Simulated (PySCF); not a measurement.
Theory: delta-SCF UKS SCAN, pcX-2 on the ionised atom, pcseg-1 elsewhere, spin-free X2C in PySCF 2.14.0. Geometries: PBE0-D3(BJ)/def2-SVP; isolated species, one conformer each. Values against the vacuum level.

**Question.** Rank by computed C 1s binding energy, lowest first.
A. C5 in `[CH3:1][CH2:2][CH2:3][N:4]([CH3:5])[AlH2:6]`
B. C3 in `[CH3:1]/[CH:2]=[CH:3]/[CH2:4][AlH2-:5][NH3+:6]`
C. C3 in `[O:1]=[c:2]1[c:3]([OH:4])[c:5]1[F:6]`
D. C4 in `[CH3:1][N@H+:2]([AlH3-:3])[CH:4]1[CH2:5][CH2:6]1`

**Answer.** B (290.02 eV), A (291.25 eV), D (292.18 eV), C (293.91 eV).

The highest is bonded to O and 2 C (aromatic in the SMILES), the lowest to C (double bond), C and H; the range is 3.89 eV.

**Question.** Rank by computed N 1s binding energy, lowest first.
A. Nitrogen in `CCC[N](C)[AlH2]`
B. Nitrogen in `C[N@H+]([AlH3-])C1CC1`
C. Nitrogen in `[AlH2-]([NH3+])[CH2]/C=C/C`

**Answer.** A (403.77 eV), B (406.71 eV), C (407.08 eV).

From the lowest up, the atoms are bonded to: 2 C and Al (403.77); 2 C, H and Al (406.71); 3 H and Al (407.08).

Timing: 4 timed runs behind this (inputs of 7 to 18 atoms) took 27 s to 1.9 min of wall time each, on one thread (processor not recorded).
